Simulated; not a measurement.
All-electron atom: the chromium ion Cr18+ in [He] 2s2 2p2. Calculated with a radial shooting solver on a logarithmic mesh with Libxc functionals: non-relativistic Kohn-Sham, LDA (Slater exchange, Perdew-Wang correlation), spin-unpolarised, spherical densities, point nucleus.

Unscreened Slater integrals over Kohn-Sham orbitals (cm^-1). Empty in this configuration: 3s.

| integral | value |
|---|---|
| F0(2p,2p) | 846520 |
| F2(2p,2p) | 405100 |
| F0(2p,2s) | 769910 |
| G1(2p,2s) | 435190 |
| F0(2p,1s) | 1146300 |
| G1(2p,1s) | 211200 |
| F0(2p,3s) | 394460 |
| G1(2p,3s) | 41827 |
| F0(2s,2s) | 721800 |
| F0(2s,1s) | 1009900 |
| G0(2s,1s) | 98205 |
| F0(2s,3s) | 384810 |
| G0(2s,3s) | 32968 |
| F0(1s,1s) | 3219400 |
| F0(1s,3s) | 450750 |
| G0(1s,3s) | 23358 |
| F0(3s,3s) | 301570 |

Derived for the open shells (J is the average intra-shell exchange parameter used in DFT+U). 2p: J = F2/5 = 81020 cm^-1; in LS coupling 1D lies 6 F2/25 = 97220 cm^-1 above 3P.

Cost: the calculation behind this needed 0.03 s of wall time on one thread of Arm Neoverse V2. The host was shared with other jobs, which can slow a run.
